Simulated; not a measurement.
Yb3+, 67 electrons, occupied as [Xe] 4f13 (the NIST ground configuration).

Calculated with a radial shooting solver on a logarithmic mesh with Libxc functionals: scalar-relativistic Kohn-Sham, XLYP, spin-polarised, spherical densities, point nucleus; open shells are filled with parallel spins first (spin-orbit coupling, left out, can overturn this in heavy ions).

Energy parts (hartree):
total: -14059.8962
kinetic: 15325.2354
electron-nucleus: -34528.7397
Hartree: 5437.0789
exchange-correlation: -293.4708

Orbitals (lengths in bohr, moments of r in powers of bohr; <r^-3> diverges for s and p1/2):
orbital,occ.,eigenvalue (hartree),<r^-3>,<r>,<1/r>
1s up,1,-2252.368,-,0.01966,80.67
1s down,1,-2252.368,-,0.01966,80.67
2s up,1,-382.6390,-,0.08332,18.81
2s down,1,-382.6385,-,0.08332,18.81
2p up,3,-337.3555,15980,0.07414,17.26
2p down,3,-337.3552,15980,0.07414,17.26
3s up,1,-87.22773,-,0.2167,6.946
3s down,1,-87.21046,-,0.2167,6.947
3p up,3,-73.58146,3485,0.2163,6.465
3p down,3,-73.56417,3486,0.2162,6.466
3d up,5,-56.97282,457.9,0.1961,6.123
3d down,5,-56.95962,458.1,0.1961,6.124
4s up,1,-18.17424,-,0.4875,2.938
4s down,1,-18.13881,-,0.4875,2.938
4p up,3,-13.69152,793.1,0.5176,2.681
4p down,3,-13.65686,792.7,0.5177,2.681
4d up,5,-7.79429,87.90,0.5586,2.372
4d down,5,-7.76052,87.82,0.5588,2.372
5s up,1,-3.15458,-,1.185,1.120
5s down,1,-3.13946,-,1.187,1.118
5p up,3,-2.09890,104.3,1.391,0.9373
5p down,3,-2.08812,103.5,1.395,0.9344
4f up,7,-1.33226,13.05,0.7307,1.795
4f down,6,-1.30222,12.97,0.7353,1.788

The highest occupied level is 4f down at -35.435 eV. For comparison, the ionisation energy in NIST's Atomic Spectra Database is 43.61 eV (semi-empirical). In exact Kohn-Sham theory the highest level is minus the ionisation energy, but local and semilocal functionals leave it too shallow, through self-interaction and a potential that decays too fast; potentials with the right tail come closer. Spin moment in Bohr magnetons: 1. Summed over all electrons, <r^2> = 32.45 bohr^2, which gives a Langevin (diamagnetic) susceptibility term of -25.7 x 10^-6 cm^3/mol.

Timing: the run behind this took 0.33 s (wall time) on one thread (processor not recorded).
